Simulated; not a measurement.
One start relaxed at several levels (unnamed code in def2-TZVP with def2 ECPs; correlated levels with the program's default frozen cores; the program runs unrestricted): [SnI]+, multiplicity 3.

```xyz
2

Sn    -0.8543    -0.7057    -0.7578
I      0.8543     0.7057     0.7578
```
Charge +1, spin multiplicity 3.

CCSD(T) started from a stationary point reached with PBE0/def2-TZVP with def2 ECPs. Bonds are judged by distance (1.2 times the sum of covalent radii, 1.32 for bridging hydrogen, 1.5 where pieces are held stiffly; atoms across a flat four-ring of two O, N, S or halogen bridges, and doubly bridged s-block atoms, are not joined).

The multiplicity alone is fixed; the levels may sit in different spatial states.

| level | first stationary point | lowering from it (kcal/mol) | final structure | point group | I–Sn bonds (Å) | lowest mode (cm⁻¹) | rough cost (core-s, shared machine) |
|---|---|---|---|---|---|---|---|
| PBE | minimum | 0.0 | same bonds | C∞v | 3.060 | 118 | 50 |
| r2SCAN | minimum | 0.0 | same bonds | C∞v | 3.038 | 122 | 100 |
| B3LYP (VWN5) | minimum | 0.0 | same bonds | C∞v | 3.107 | 110 | 80 |
| PBE0 | minimum | 0.0 | same bonds | C∞v | 3.048 | 119 | 70 |
| CCSD(T) | minimum | 0.0 | same bonds | C∞v | (withheld) | (withheld) | 3000 (from a pre-relaxed start) |

Problem. Estimate the withheld CCSD(T) entries.

Solution. 
- CCSD(T), I–Sn bonds (Å): 3.071
- CCSD(T), lowest mode (cm⁻¹): 115

Spin–orbit coupling is left out, which matters for heavy atoms.
PBE: At this level the state lies 61.6 kcal/mol above the end found at multiplicity 1.
PBE, B3LYP (VWN5): At the end point <S²> = 2.00.
r2SCAN: At this level the state lies 59.0 kcal/mol above the end found at multiplicity 1.
r2SCAN, PBE0: At the end point <S²> = 2.01.
B3LYP (VWN5): At this level the state lies 57.8 kcal/mol above the end found at multiplicity 1.
PBE0: At this level the state lies 58.2 kcal/mol above the end found at multiplicity 1.
CCSD(T): At this level the state lies 57.9 kcal/mol above the end found at multiplicity 1.
CCSD(T): At the end point <S²> of the reference = 2.02.
CCSD(T): Frozen orbitals beyond the core potentials: 8.
